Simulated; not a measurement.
Reaction (isomerisation): `NC([SiH3])S[SiH3]` → `CS[SiH2][SiH2]N`

Isolated molecules relaxed with PBE0-D4/def2-TZVP; ΔE leaves out vibrations. CCSD(T)/CBS is the MP2 limit (def2-TZVPP, def2-QZVPP) plus CCSD(T) − MP2 in def2-TZVPP, frozen cores. DFT in def2-TZVPP. One conformer a species, not always the lowest.

Question: Is it downhill or uphill in electronic energy at CCSD(T)/CBS, and by how much? (Best estimate.)

Answer: Computed: Downhill: ΔE = -123.2 kJ/mol.

Question: What do these levels give: PBE-D4, PBE0-D4, ωB97X-V, ωB97M-V, PBE, r2SCAN, HF/def2-TZVPP, HF/def2-QZVPP, SCS-MP2/def2-QZVPP, HF/CBS(def2), MP2/CBS(def2), CCSD/CBS(def2)? (Best estimate.)

Answer: Computed: PBE-D4 -120.5, PBE0-D4 -125.6, ωB97X-V -122.2, ωB97M-V -119.4, PBE -120.9, r2SCAN -123.7, HF/def2-TZVPP -124.8, HF/def2-QZVPP -125.1, SCS-MP2/def2-QZVPP -119.6, HF/CBS(def2) -125.1, MP2/CBS(def2) -123.0, CCSD/CBS(def2) -125.9 kJ/mol.

Largest T1 diagnostic among the species: 0.012.

From PBE to PBE0 (25 % exact exchange), in def2-TZVPP and without D4, ΔE moves by −4.8 kJ/mol. In def2-TZVPP, CCSD(T) changes the Hartree–Fock value by +5.8 kJ/mol (the triples alone add +2.7 kJ/mol) and MP2 changes it by +5.9 kJ/mol.

Wall times of runs on species here (14 atoms): PBE0-D4/def2-TZVPP single point (2 runs), 2 to 2.9 s each; PBE0-D4/def2-TZVP relaxation (2 runs), 48 to 92 s each. They ran on one NVIDIA H100 GPU, with 2 threads of AMD EPYC 7R13. The hosts and some GPUs were shared, and the program was a development build.
